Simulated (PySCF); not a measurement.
**Electron correlation in Rn⁺ (radon, charge +1)**

[Xe] 4f14 5d10 6s2 6p5, 2P determinant. Computed with PySCF 2.14 in x2c-TZVPPall with one added diffuse shell each of s, p, d, f type (12s8p7d4f, 99 functions), with the spin-free X2C one-electron Hamiltonian (Gaussian nucleus). Frozen: [Xe] 4f14 5d10; 7 electrons correlated.

```
  level  correlation energy (mhartree)
   CCSD                        -116.97
    (T)                          -3.00
CCSD(T)                        -119.97
```

Diagnostics: T1 = 0.0054, D1 = 0.0145, largest double amplitude 0.030.

Spin-orbit coupling, absent here, splits the open shell strongly.

Cost of the coupled-cluster step: of the order of 8 core-seconds, for 7 correlated electrons.

Iterations:

```
CC2 = 0
CCSD nocc = (np.int64(4), np.int64(3)), nmo = (60, 60)
frozen orbitals [[0, 1, 2, 3, 4, 5, 6, 7, 8, 9, 10, 11, 12, 13, 14, 15, 16, 17, 18, 19, 20, 21, 22, 23, 24, 25, 26, 27, 28, 29, 30, 31, 32, 33, 34, 35, 36, 37, 38], [0, 1, 2, 3, 4, 5, 6, 7, 8, 9, 10, 11, 12, 13, 14, 15, 16, 17, 18, 19, 20, 21, 22, 23, 24, 25, 26, 27, 28, 29, 30, 31, 32, 33, 34, 35, 36, 37, 38]]
max_cycle = 100
direct = 0
conv_tol = 1e-08
conv_tol_normt = 1e-06
diis_space = 8
diis_start_cycle = 0
Init t2, MP2 energy = -0.100982028804779
Init E_corr(UCCSD) = -0.100982028809283
cycle = 1  E_corr(UCCSD) = -0.113272029184879  dE = -0.0122900004  norm(t1,t2) = 0.0362342
cycle = 2  E_corr(UCCSD) = -0.115884634131725  dE = -0.00261260495  norm(t1,t2) = 0.011705
cycle = 3  E_corr(UCCSD) = -0.11700721966579  dE = -0.00112258553  norm(t1,t2) = 0.00474374
cycle = 4  E_corr(UCCSD) = -0.11696776410772  dE = 3.94555581e-05  norm(t1,t2) = 0.000671464
cycle = 5  E_corr(UCCSD) = -0.116964748846977  dE = 3.01526074e-06  norm(t1,t2) = 0.000124336
cycle = 6  E_corr(UCCSD) = -0.11696664307828  dE = -1.8942313e-06  norm(t1,t2) = 3.56245e-05
cycle = 7  E_corr(UCCSD) = -0.116966631017896  dE = 1.20603839e-08  norm(t1,t2) = 6.65627e-06
cycle = 8  E_corr(UCCSD) = -0.116966620966805  dE = 1.00510911e-08  norm(t1,t2) = 1.13255e-06
cycle = 9  E_corr(UCCSD) = -0.116966623210889  dE = -2.24408375e-09  norm(t1,t2) = 2.89905e-07
UCCSD converged
E(UCCSD) = -23555.77282283872  E_corr = -0.1169666232108888
UCCSD(T) correction = -0.00300022721347505
```
